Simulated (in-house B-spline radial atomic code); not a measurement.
At is squeezed into an impenetrable sphere of radius R (the orbitals vanish at R). Level of theory: Dirac-Hartree-Fock, average of configuration, Fermi nucleus of rms radius 5.53912 fm; calculated with a radial B-spline atomic code at the basis-set limit.

Energies in eV above the free atom in [Xe] 4f14 5d10 6s2 6p5:

| R (bohr) | highest level (eV) | [Xe] 4f14 5d10 6s2 6p5 | [Xe] 4f14 5d10 6s2 6p4 6f1 | [Xe] 4f14 5d10 6s1 6p5 6f1 |
| --- | --- | --- | --- | --- |
| 9.67 | -9.32 | 0.005529 | 18.69 | 33.09 |
| 5.85 | -8.48 | 1.166 | 32.54 | 46.55 |
| 5.2 | -7.59 | 2.919 | 39.19 | 53.37 |
| 4.38 | -4.96 | 9.608 | 55.45 | 70.36 |
| 3.64 | 1.16 | 29.87 | 90.37 | 107.2 |
| 2.88 | 19.3 | 107.7 | 195.2 | 217.4 |
| 2.73 | 26.4 | 142 | 237.3 | 261.3 |
| 2.13 | 87.2 | 486.1 | 624.2 | 662.3 |
| 1.78 | 181 | 1125 | 1298 | 1353 |
| 1.53 | 318 | 2200 | 2402 | 2475 |

(1) Does [Xe] 4f14 5d10 6s2 6p4 6f1 fall below [Xe] 4f14 5d10 6s2 6p5 under compression?

(2) Does [Xe] 4f14 5d10 6s1 6p5 6f1 fall below [Xe] 4f14 5d10 6s2 6p5 under compression?

The highest level is first positive in the row R = 3.64 bohr, pushed up by confinement above the zero of the free ion's potential. Each configuration is held fixed and needn't be the lowest in the sphere.

Results:

(1) No, it stays above over the whole range.

(2) No, it stays above over the whole range.

Timing: 31 timed runs behind this needed 0.99 to 2.1 s of wall time each (median 1.2 s), on one thread (processor not recorded).
